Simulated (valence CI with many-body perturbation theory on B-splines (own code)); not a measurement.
Lr72+: calculated level list

Computed by relativistic CI+MBPT: three valence electrons over a frozen Dirac-Fock core [Ar] 3d10, radial functions for each j: 11 s, 11 p, 9 d, 7 f, 5 g, 2 h, 1 i, with the one-electron correlation potential Σ1, the two-electron term Σ2, the three-electron term Σ3, Breit, model QED; selected CI, second order for the rest (own B-spline code, finite nucleus).

No measured spectrum was set against this ion. As an estimate, large intervals hold to a few tenths of a per cent, small ones and those within an open d or f shell to about a per cent.

Levels 46 to 71 of 71, with energies above the lowest level, (4s^2 4p1/2) J=1/2. "Leading %" is the weight of the configuration and term that name the level; weights of strongly mixed levels are sums over their largest components and can fall short. In the jj column 3d3/2^4 stands for four electrons in 3d with j = 3/2.

```tsv
No.	Configuration	Term	J	E (× 10³ cm⁻¹)	Leading %	Second component	g	Leading jj
46	4s 4p 4d	4F°	9/2	13804	100		1.322	4s 4p3/2 4d5/2 (100 %)
47	4s 4p 4d	2D°	5/2	13948	45	40 % 4s 4p 4d 4P°	1.350	4s 4p3/2 4d5/2 (99 %)
48	4s 4p 4d	2F°	7/2	14011	52	36 % 4s 4p 4d 4D°	1.246	4s 4p3/2 4d5/2 (98 %)
49	4s 4p 4d	2D°	3/2	14030	45	37 % 4s 4p 4d 2P°	1.127	4s 4p3/2 4d5/2 (97 %)
50	4s 4p 4d	2F°	7/2	14113	64	27 % 4s 4p 4d 4D°	1.218	4s 4p3/2 4d5/2 (99 %)
51	4s 4p 4d	2P°	1/2	14170	83	9 % 4s 4p 4d 4D°	0.739	4s 4p3/2 4d5/2 (98 %)
52	4s 4p 4d	2P°	3/2	14220	73	10 % 4s 4p 4d 4P°	1.305	4s 4p3/2 4d5/2 (99 %)
53	4s 4p 4d	2D°	5/2	14260	61	23 % 4s 4p 4d 2F°	1.113	4s 4p3/2 4d5/2 (98 %)
54	4p2 4d	2F	5/2	14460	48	40 % 4p2 4d 4F	0.951	4p1/2 4p3/2 4d3/2 (97 %)
55	4p2 4d	4F	3/2	14491	42	25 % 4p2 4d 4D	0.895	4p1/2 4p3/2 4d3/2 (99 %)
56	4p2 4d	4D	1/2	14496	81	16 % 4p2 4d 2P	0.170	4p1/2 4p3/2 4d3/2 (100 %)
57	4p2 4d	2G	7/2	14548	55	25 % 4p2 4d 2F	1.010	4p1/2 4p3/2 4d3/2 (98 %)
58	4p2 4d	2D	3/2	14712	41	27 % 4p2 4d 2P	1.155	4p1/2 4p3/2 4d3/2 (96 %)
59	4p2 4d	2D	5/2	14724	36	17 % 4p2 4d 4F	1.137	4p1/2 4p3/2 4d3/2 (95 %)
60	4p2 4d	2P	1/2	14734	38	34 % 4p2 4d 4P	1.690	4p1/2 4p3/2 4d3/2 (95 %)
61	4s 4d2	4F	3/2	15195	73	22 % 4s 4d2 2D	0.522	4s 4d3/2^2 (96 %)
62	4s 4d2	4F	5/2	15282	39	26 % 4s 4d2 2D	1.049	4s 4d3/2^2 (92 %)
63	4s 4d2	4P	1/2	15368	50	33 % 4s 4d2 2S	2.136	4s 4d3/2^2 (94 %)
64	4p2 4d	4D	7/2	15404	49	34 % 4p2 4d 4F	1.302	4p1/2 4p3/2 4d5/2 (99 %)
65	4p2 4d	2G	9/2	15444	62	32 % 4p2 4d 4F	1.172	4p1/2 4p3/2 4d5/2 (94 %)
66	4p2 4d	2P	3/2	15487	50	22 % 4p2 4d 4P	1.324	4p1/2 4p3/2 4d5/2 (98 %)
67	4p2 4d	2D	5/2	15504	39	27 % 4p2 4d 2F	1.102	4p1/2 4p3/2 4d5/2 (95 %)
68	4p2 4d	4P	5/2	15618	44	28 % 4p2 4d 2D	1.285	4p1/2 4p3/2 4d5/2 (97 %)
69	4p2 4d	2F	7/2	15622	63	18 % 4p2 4d 4F	1.129	4p1/2 4p3/2 4d5/2 (93 %)
70	4p2 4d	2D	3/2	15671	59	18 % 4p2 4d 2P	0.927	4p1/2 4p3/2 4d5/2 (95 %)
71	4p2 4d	2P	1/2	15674	52	38 % 4p2 4d 2S	1.212	4p1/2 4p3/2 4d5/2 (95 %)
```

The run behind this took 1.9 min of wall time on one thread of Arm Neoverse V1. The host was shared with other jobs.
